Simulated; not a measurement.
Cost and result for the atomization energy of CH4AlFS, SMILES `[F][AlH][CH2]S` (8 atoms, 7 bonds).

Total charge 0; spin multiplicity 1. The structure was optimised at the PBE0-D4/def2-TZVP level. It is one conformer, not always the lowest. Program: an electronic-structure code. All runs use 2 threads of an Arm Neoverse V1 on a shared host. Times are those of one run each, without the atoms' runs, and a repeat can differ threefold. Electronic energies, without spin–orbit coupling; frozen cores. CCSD(T)/CBS adds CCSD(T) − MP2 in def2-TZVPP to the MP2 limit, and its time is that of the two runs behind it. T1 = 0.012.

CCSD(T)/CBS is a level of theory with its own doubt, some kJ/mol a heavy atom from the limit and from the frozen cores, so smaller differences don't rank the functionals.

```tsv
level	functions	wall time
LDA (SPW92)/def2-TZVPP	202	1.6 s
CCSD(T)/def2-SVP	84	2.7 s
PBE-D4/def2-TZVPP (with forces)	202	3.2 s
CAM-B3LYP-D4/def2-TZVPP	202	4.2 s
r2SCAN-D4/def2-TZVPP (with forces)	202	6.5 s
B2PLYP/def2-TZVPP	202	6.5 s
PBE-QIDH/def2-TZVPP	202	6.5 s
r2SCANh-D4/def2-TZVPP	202	7 s
ωB97X-V/def2-TZVPP	202	9.5 s
ωB97M-V/def2-TZVPP (with forces)	202	14 s
MP2/def2-QZVPP	374	22 s
CCSD(T)/def2-TZVPP	202	77 s
CCSD(T)/CBS(def2)	–	99 s
```

Q: What atomization energy does each give, and how far from CCSD(T)/CBS? (Best estimate.)

A: Computed: 
| level | atomization (kJ/mol) | difference from CCSD(T)/CBS | per bond |
| --- | --- | --- | --- |
| LDA (SPW92)/def2-TZVPP | 3063.7 | 350.5 | 50.1 |
| CCSD(T)/def2-SVP | 2533.9 | -179.3 | -25.6 |
| PBE-D4/def2-TZVPP (with forces) | 2728.9 | 15.7 | 2.2 |
| CAM-B3LYP-D4/def2-TZVPP | 2704.5 | -8.7 | -1.2 |
| r2SCAN-D4/def2-TZVPP (with forces) | 2711.5 | -1.7 | -0.2 |
| B2PLYP/def2-TZVPP | 2667.3 | -45.9 | -6.5 |
| PBE-QIDH/def2-TZVPP | 2678.1 | -35.1 | -5.0 |
| r2SCANh-D4/def2-TZVPP | 2693.4 | -19.8 | -2.8 |
| ωB97X-V/def2-TZVPP | 2714.3 | 1.1 | 0.2 |
| ωB97M-V/def2-TZVPP (with forces) | 2715.3 | 2.1 | 0.3 |
| MP2/def2-QZVPP | 2732.6 | 19.4 | 2.8 |
| CCSD(T)/def2-TZVPP | 2634.8 | -78.4 | -11.2 |
| CCSD(T)/CBS(def2) | 2713.2 | 0.0 | 0.0 |

In def2-TZVPP, CCSD(T) changes the Hartree–Fock value by +645.2 kJ/mol (the triples alone add +38.4 kJ/mol) and MP2 changes it by +695.7 kJ/mol; breaking electron pairs costs correlation energy, which Hartree–Fock lacks. At CCSD(T), def2-SVP lies −179.2 kJ/mol from the extrapolated value and def2-TZVPP −78.4 kJ/mol: correlation converges slowly with the basis, and small sets miss more of it in the bonded molecule than in its fragments. The D4 term adds +24.1 kJ/mol with B3LYP and +12.5 kJ/mol with PBE0; it sums over pairs of atoms, weighted by their polarisabilities, and B3LYP, whose exchange is more repulsive, gets the larger term.

B3LYP here is the variant with VWN-RPA as its local correlation; programs differ in this.
